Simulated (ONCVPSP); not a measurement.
# Pseudopotential generation for uranium (U): ONCV, PBE, non-relativistic.

- Element: U
- Generator: ONCVPSP 4.0.1
- Type: optimised norm-conserving Vanderbilt (ONCV)
- Functional: PBE
- Relativity: non-relativistic
- Frozen core: [Xe] 4f14 5d10
- Valence charge: 14
- Reference configuration: 5f3 6s2 6p6 6d1 7s1.5 (charge +0.5)
- Partial waves: 6s+7s: rc 3.00 bohr, ncon 5, nbas 8, qcut 5.3 1/bohr, 2 projectors; 6p: rc 2.75 bohr, ncon 5, nbas 10, qcut 5.6 1/bohr, 1 projector; 6d: rc 3.25 bohr, ncon 4, nbas 8, qcut 5.3 1/bohr, 2 projectors, debl 2.1 Ha; 5f: rc 1.05 bohr, ncon 5, nbas 8, qcut 12.3 1/bohr, 2 projectors, debl 1.2 Ha
- Local potential: polynomial inside 0.70 bohr (lpopt 4, dvloc0 3 Ha)
- Core correction: Teter function, fcfact 3.25, rcfact 1.2

All-electron outer shells of the reference configuration (PBE, non-relativistic, ld1.x):

```
shell  level (eV)  outermost node (bohr)  outermost maximum (bohr)
   5d     -107.87                   0.43                      0.80
   6s      -38.60                   0.88                      1.53
   6p      -24.93                   0.93                      1.70
   5f      -12.49                   0.43                      0.99
   6d       -6.28                   1.06                      2.26
   7s       -5.58                   2.01                      3.97
```

(1) Estimate the cutoffs (Ha) at which the residual kinetic energy of the hardest occupied pseudo-wave falls to 1 and 0.1 mHa per electron.

(2) Does the potential have ghost states?

(3) Which valence shell sets the plane-wave cutoff?

## Answers

(1) 75 Ha and 193 Ha.

(2) Ghosts flagged at negative energy: s at -675.4 eV, s at -35.0 eV, p at -407.4 eV, d at -122.9 eV; no localised positive-energy state flagged. A true bound ghost makes a file unfit for plane-wave use.

(3) 5f: 75 Ha for 1 mHa per electron, against 10 Ha for 6p.

Its largest configuration-test error is -0.2 meV (5f3 6s2 6p6 6d1 7s0). 1 of 4 tests not solved or not reliable.

Cost: the ONCVPSP run behind this took 7.5 s of wall time on one thread (processor not recorded).
